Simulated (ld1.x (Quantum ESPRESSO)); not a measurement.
Pseudopotential generation for protactinium: TM, PBE, fully relativistic.

ld1.x (Quantum ESPRESSO) 7.5 was run on this input:

```
&input
   title='Pa', zed=91., rel=2, dft='PBE', iswitch=3,
   config='[Rn] 5f2 6d2 7s1 7p0', rel_dist='average',
   nld=7, rlderiv=3.75, eminld=-5.0, emaxld=5.0, deld=0.02
 /
 &inputp
   pseudotype=2, tm=.true., lloc=0,
   nlcc=.false.,
   file_pseudopw='Pa.UPF', file_wfcaegen='ae.wfc', file_wfcncgen='nc.wfc', file_beta='beta', file_chi='chi'
 /
4
6P  2  1   6.00   0.00  3.25  3.25  0.0
6D  3  2   2.00   0.00  3.45  3.45  0.0
5F  4  3   2.00   0.00  1.70  1.70  0.0
6S  1  0   2.00   0.00  2.05  2.05  0.0
 &test
   configts(1)='5f2 6s2 6p6 6d2 7s1 7p0'
 /
```

Command:

```bash
ld1.x < Pa.in > Pa.out
```

Output (shortened: banner, matrices, multipoles, cross overlaps and the repeated all-electron block are left out):

```
[... start of the log left out ...]

     Wfc 6D LC norm =  0.99995080 SC norm =  0.00004659 missing  0.00000262

     Wfc 5F LC norm =  0.99974351 SC norm =  0.00025649 missing  0.00000000

     Wfc 5F LC norm =  0.99975913 SC norm =  0.00024039 missing  0.00000048

      Wfc   6P  rcut= 3.284  Using Troullier-Martins method

      Wfc   6P  rcut= 3.284  Using Troullier-Martins method

      Wfc   6D  rcut= 3.453  Using Troullier-Martins method

      Wfc   6D  rcut= 3.453  Using Troullier-Martins method

      Wfc   5F  rcut= 1.715  Using Troullier-Martins method

      Wfc   5F  rcut= 1.715  Using Troullier-Martins method

     ------------------- End of pseudopotential generation -------------------

 classical turning point too close to mesh           7           0          -1
 classical turning point too close to mesh           7           1           1
 classical turning point too close to mesh           7           1          -2
     Computing logarithmic derivative in   3.74496

       Warning: n=2, l=1 expected 0 nodes, found 1
       Setting wfc to zero for this iteration
       (This warning will only be printed once per wavefunction)

 %%%%%%%%%%%%%%%%%%%%%%%%%%%%%%%%%%%%%%%%%%%%%%%%%%%%%%%%%%%%%%%%%%%%%%%%%%%%%%
     Error in routine run_pseudo (1):
     Errors in PS-KS equation
 %%%%%%%%%%%%%%%%%%%%%%%%%%%%%%%%%%%%%%%%%%%%%%%%%%%%%%%%%%%%%%%%%%%%%%%%%%%%%%

     stopping ...
```

The run stopped because the pseudo-atom solver did not find the valence states with the expected number of nodes, which is the usual sign of a ghost state.

The run took about 0.91 s on one core of a shared server CPU.
